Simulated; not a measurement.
Wavefunction ladder for CH3BN2O (`N#CB(N)O`)

```xyz
8

N    -1.3176   -2.1870   -0.5193
C    -0.7655   -1.2175   -0.2366
B    -0.0390    0.0973    0.1831
N     0.9012    0.6522   -0.6784
O    -0.3259    0.6877    1.3767
H     1.1382    0.2459   -1.5647
H     1.3960    1.4982   -0.4532
H    -0.9873    0.2233    1.8922
```

The species carries charge 0 and has multiplicity 1. The geometry is a stationary point of PBE0-D4/def2-TZVP. It is one conformer, not always the lowest. Frozen core, restricted reference, the Gaussian-basis code of the program. CBS rows extrapolate triple and quadruple zeta; past MP2 they add the triple-zeta difference.

| basis | HF (Eh) | MP2 corr. | CCSD corr. | (T) | CCSD(T) total |
| --- | --- | --- | --- | --- | --- |
| def2-SVP | -247.98480 | -0.70923 | -0.73201 | -0.02407 | -248.74088 |
| def2-TZVPP | -248.28088 | -0.87691 | -0.88937 | -0.03944 | -249.20969 |
| def2-QZVPP | -248.29196 | -0.94021 | – | – | – |
| CBS(def2) | -248.29348 | -0.98709 | -0.99955 | as TZ | -249.33247 |

Wall-clock times of runs on this molecule (8 atoms): PBE0-D4/def2-SVP single point, 1 s; CCSD(T)/def2-SVP single point, 3.5 s; PBE0-D4/def2-TZVP relaxation, 26 s; PBE0-D4/def2-TZVP vibrational analysis, 1.7 min. They ran on 2 threads of Arm Neoverse V1. The hosts were shared with other jobs. The program was a development build.
